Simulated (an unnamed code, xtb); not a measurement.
**Isomers of C5H5NO in order of energy**

9 gas-phase structures of C5H5NO, from a drawn sample of its isomers (lower ones may exist). Each was relaxed with GFN2-xTB; where two conformers were screened, the lower at r2SCAN-D4/def2-SVP is listed:

A. `N#C[C@@H]1C=CCO1`, a singlet
B. `C#C/C=C\NC=O`, a singlet
C. `CC1=C(C#N)CO1`, a singlet
D. `CC(=C=O)CC#N`, a singlet
E. `C=C=C/C=N\C=O`, a singlet
F. `C=NC1=CC(=O)C1`, a singlet
G. `C#CC(=C)C(N)=O`, a singlet
H. `C=C1CC(=O)C=N1`, a singlet
I. `C=CC(=O)CC#N`, a singlet

Make a reasoned guess at their ranking by r2SCAN-D4/def2-SVP single-point energy.

Calculated order at r2SCAN-D4/def2-SVP: H (0.0), I (36.0), D (42.2), A (74.8), G (79.8), B (88.3), C (94.0), F (104.9), E (131.8) kJ/mol.

Energies above the lowest of each column, in kJ/mol; the last columns are at PBE0-D3(BJ)/def2-SVP geometries and were run for some of them only (a dash: not run or not comparable):

```tsv
structure	GFN2-xTB	HF/STO-3G	r2SCAN-D4/def2-SVP	PBE0-D3(BJ)/def2-SVP	CCSD(T)/def2-SVP + ΔMP2/def2-TZVPP
H	0.0	66.9	0.0	0.0	0.0
I	87.8	98.9	36.0	38.1	0.6
D	62.9	94.2	42.2	43.4	15.2
A	56.3	0.0	74.8	66.7	–
G	111.7	290.9	79.8	86.9	–
B	96.1	279.0	88.3	–	–
C	82.9	64.4	94.0	–	–
F	87.1	249.7	104.9	–	–
E	123.1	365.1	131.8	–	–
```

CCSD(T)/def2-SVP + ΔMP2/def2-TZVPP puts H lowest of those it was run on, with I within 1 kcal/mol; HF/STO-3G picks A. Flexible structures stand in one conformer each, not always the lowest. Frequencies (GFN2-xTB) were run for D, H, I alone. ΔMP2 is the change of the MP2 energy from the smaller to the larger basis.

Over these structures GFN2-xTB departs from r2SCAN-D4/def2-SVP by 19.4 kJ/mol on average once a common shift is removed. The r2SCAN-D4/def2-SVP energy: about 2.1 s on a shared host (unnamed code, xtb 6.7.1).

Hardware for the timed runs behind this: 2 threads of Intel Xeon at 2.7 GHz. The machines were shared, and the unnamed code was a development build.
